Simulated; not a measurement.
Species: the bohrium ion Bh+. Configuration: [Rn] 5f14 6d4 7s2 (the NIST ground configuration). All-electron calculation, Dirac Kohn-Sham, PBEsol, spin-unpolarised, spherical densities, finite nucleus; open shells fill j = l - 1/2 first; Fermi nuclear charge, rms radius 5.97 fm (estimated from 0.836 A^(1/3) + 0.57 fm). Program: a radial shooting solver on a logarithmic mesh with Libxc functionals.

X-ray form factor f0, the Fourier transform of the density (f0(0) = 106):

sin(theta)/lambda (1/angstrom),f0 (electrons)
0.05,104.726
0.1,101.330
0.15,96.728
0.2,91.721
0.25,86.745
0.3,81.968
0.4,73.200
0.5,65.602
0.6,59.191
0.8,49.360
1,42.342
1.25,35.918
1.5,30.918
2,23.083

The calculation behind this took 0.28 s (wall time) on one thread (processor not recorded).
